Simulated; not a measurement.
A set of 12 reactions (group exchange), with CCSD(T)/CBS values in kJ/mol:

```json
{"reaction": "`[SiH3][CH]1[NH][GeH2]1` + `C[SiH](F)Cl` → `F[SiH](Cl)C[SiH3]` + `[CH2]1[NH][GeH2]1`", "ΔE": "4.8"}
{"reaction": "`[SiH3][Te]CCl` + `C[SiH3]` → `C[SiH2][Te][SiH3]` + `CCl`", "ΔE": "-115.9"}
{"reaction": "`Cl[BH][ZnH]` + `C#C` → `C#C[BH][ZnH]` + HCl", "ΔE": "36.3"}
{"reaction": "`[O]=[V]([OH])([Cl])[Cl]` + CH₄ → `[CH3][V](=[O])([Cl])[Cl]` + H₂O", "ΔE": "114.1"}
{"reaction": "`C[O][In]([OH])[OH]` + `O=CC(O)F` → `[OH][In]([OH])[F]` + `COC(O)C=O`", "ΔE": "-51.6"}
{"reaction": "`[CH3][AlH][SiH2]Cl` + `CF` → `[CH3][AlH][SiH2]CF` + HCl", "ΔE": "90.5"}
{"reaction": "`O=C(/C=C/O)C(F)(F)F` + CH₄ → `CC(=O)/C=C\\O` + `FC(F)F`", "ΔE": "-45.9"}
{"reaction": "`C[SiH2]C1C=N1` + `C[NH][GeH2][F]` → `C[SiH2][GeH2][F]` + `CNC1C=N1`", "ΔE": "39.9"}
{"reaction": "`[SiH3]C#CC=S` + `CC[AsH]C` → `C[AsH]C[SiH3]` + `CC#CC=S`", "ΔE": "8.1"}
{"reaction": "`O=CC[SiH2]O` + `CCN` → `NCCC=O` + `C[SiH2]O`", "ΔE": "9.7"}
{"reaction": "`C[CH](C)[AlH][Cl]` + `CC#N` → `[CH3][AlH][Cl]` + `CC(C)C#N`", "ΔE": "-29.7"}
{"reaction": "`Cc1ccc(N(C)C)cc1` + `C#N` → `CN(C)c1ccc(C#N)cc1` + CH₄", "ΔE": "-49.1"}
```

Program: an electronic-structure code. Geometries: PBE0-D4/def2-TZVP. ΔE: electronic, gas phase. CCSD(T)/CBS is the MP2 limit (def2-TZVPP, def2-QZVPP) plus CCSD(T) − MP2 in def2-TZVPP, frozen cores. This one scheme is used for every species. Double bonds are as drawn, so ΔE can hold a change between cis and trans. Functionals use def2-TZVPP. B3LYP here is the variant with VWN-RPA as its local correlation; programs differ in this. def2 core potentials past Kr. For As, Ge, In, Te, V outer-core shells are correlated without core-valence functions, which leaves a few kJ/mol of doubt a bond. Scalar relativity is left out up to krypton. Each species was taken in one conformer, which may not be the lowest. Close contacts that the SMILES don't draw, and that count in the energies: F···Al 2.06 Å in `[CH3][AlH][SiH2]CF`.

Q: Give the mean, mean absolute and largest difference (level minus CCSD(T)/CBS, kJ/mol) for: r2SCAN-D4, PBE0-D4, B3LYP-D4, ωB97X-V, ωB97M-V, PBE, PBE0, B3LYP, HF/def2-TZVPP, MP2/def2-TZVPP, SCS-MP2/def2-TZVPP, CCSD(T)/def2-TZVPP, MP2/CBS(def2), CCSD/CBS(def2). (Best estimate.)

A: The calculation gave: 
```tsv
level	mean	mean absolute	largest
r2SCAN-D4	-1.8	7.7	25.8
PBE0-D4	-3.6	7.3	-18.6
B3LYP-D4	-0.5	6.2	18.6
ωB97X-V	-0.5	3.7	13.2
ωB97M-V	-1.0	3.5	7.1
PBE	-2.3	9.1	25.7
PBE0	-3.3	7.3	-19.2
B3LYP	-0.2	6.8	21.2
HF/def2-TZVPP	0.1	6.8	30.7
MP2/def2-TZVPP	2.5	4.1	29.0
SCS-MP2/def2-TZVPP	3.2	4.0	19.4
CCSD(T)/def2-TZVPP	0.4	1.9	7.1
MP2/CBS(def2)	2.1	4.5	21.9
CCSD/CBS(def2)	-0.7	2.3	-12.9
```

The largest T1 diagnostic in the set is 0.032, for `[O]=[V]([OH])([Cl])[Cl]` (customary mark 0.02).

CCSD(T)/CBS is a level of theory with its own doubt, and the functionals carry their triple-zeta basis error, so these figures describe this set and don't rank the functionals.

Wall-clock times of runs on species here (2 to 23 atoms): PBE0-D4/def2-TZVPP single point (45 runs), 0.2 to 18 s each on 2 to 4 threads, plus one NVIDIA H100 GPU for 3 of the runs; r2SCAN-D4/def2-TZVPP single point (45 runs), 0.45 to 12 s each on 2 to 4 threads, plus one NVIDIA H100 GPU for 3 of the runs; B97M-V/def2-TZVPP single point (40 runs), 0.55 to 20 s each on 2 to 4 threads, plus one NVIDIA H100 GPU for 3 of the runs; CCSD(T)/def2-QZVPP single point (10 runs), 0.95 to 44 s each on 2 to 4 threads, plus one NVIDIA H100 GPU for one of the runs; PBE0-D4/def2-TZVP relaxation (45 runs), 0.65 s to 7.7 min each on 2 to 4 threads, plus one NVIDIA H100 GPU for 4 of the runs; PBE0-D4/def2-TZVP vibrational analysis (38 runs), 0.8 s to 5.8 min each on 2 to 4 threads, plus one NVIDIA H100 GPU for one of the runs. They ran on various AMD EPYC, Arm Neoverse and Intel Xeon processors (where recorded). Some hosts and some GPUs were shared, and the program was a development build.
